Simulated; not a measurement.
The polonium ion Po17+, configuration [Kr] 4d10 4f14 5s2 5p5.

Calculated with a radial shooting solver on a logarithmic mesh with Libxc functionals: scalar-relativistic Kohn-Sham, XLYP, spin-polarised, spherical densities, point nucleus; open shells are filled with parallel spins first (spin-orbit coupling, left out, can overturn this in heavy ions).

Energy parts (eV):
| part | energy |
|---|---|
| total | -601296.88 |
| kinetic | 685251.62 |
| electron-nucleus | -1480896.83 |
| Hartree | 205002.82 |
| exchange-correlation | -10654.49 |

Orbitals (lengths in bohr, moments of r in powers of bohr; r(90%) holds 90 % of the orbital's charge):
orbital  occ.  eigenvalue (eV)  <1/r>      <r^2>  r(90%)      <r>
1s up       1        -93673.21  105.4  0.0003351  0.0285  0.01553
1s down     1        -93672.99  105.4  0.0003351  0.0285  0.01553
2s up       1        -17206.85  24.77   0.005068   0.102  0.06534
2s down     1        -17206.73  24.77   0.005068   0.102  0.06534
2p up       3        -14727.23  21.54   0.004357  0.0974  0.05966
2p down     3        -14727.05  21.54   0.004357  0.0974  0.05966
3s up       1        -4447.020  9.175    0.03252   0.247   0.1686
3s down     1        -4446.882  9.175    0.03252   0.247   0.1686
3p up       3        -3741.238  8.247    0.03391   0.256   0.1710
3p down     3        -3741.081  8.247    0.03391   0.256   0.1710
3d up       5        -3045.612  7.725    0.02809   0.240   0.1550
3d down     5        -3045.458  7.725    0.02809   0.240   0.1550
4s up       1        -1303.760  3.973     0.1536   0.528   0.3690
4s down     1        -1303.499  3.973     0.1536   0.528   0.3690
4p up       3        -1071.869  3.561     0.1760   0.569   0.3938
4p down     3        -1071.593  3.561     0.1760   0.569   0.3938
4d up       5        -810.8818  3.215     0.1946   0.610   0.4112
4d down     5        -810.5606  3.216     0.1944   0.609   0.4110
4f up       7        -524.0384  2.859     0.2071   0.656   0.4192
4f down     7        -523.6464  2.861     0.2066   0.655   0.4187
5s up       1        -502.2954  1.808     0.6500    1.07   0.7642
5s down     1        -500.6585  1.810     0.6493    1.07   0.7637
5p up       3        -428.0598  1.616     0.7818    1.18   0.8372
5p down     2        -426.3233  1.617     0.7820    1.18   0.8371

The highest occupied level is 5p down at -426.32 eV. Spin moment in Bohr magnetons: 1. Summed over all electrons, <r^2> = 12.00 bohr^2, which gives a Langevin (diamagnetic) susceptibility term of -9.5 x 10^-6 cm^3/mol. The density falls to 0.001 e/bohr^3 at r = 1.85 bohr. For comparison, the ionisation energy in NIST's Atomic Spectra Database is 444 eV (theoretical). In exact Kohn-Sham theory the highest level is minus the ionisation energy; the functional's error, spin-orbit coupling or QED terms that a run lacks, the filling of open shells and the uncertainty of a tabulated value can all part the two.

The run behind this took 0.28 s (wall time) on one thread (processor not recorded).
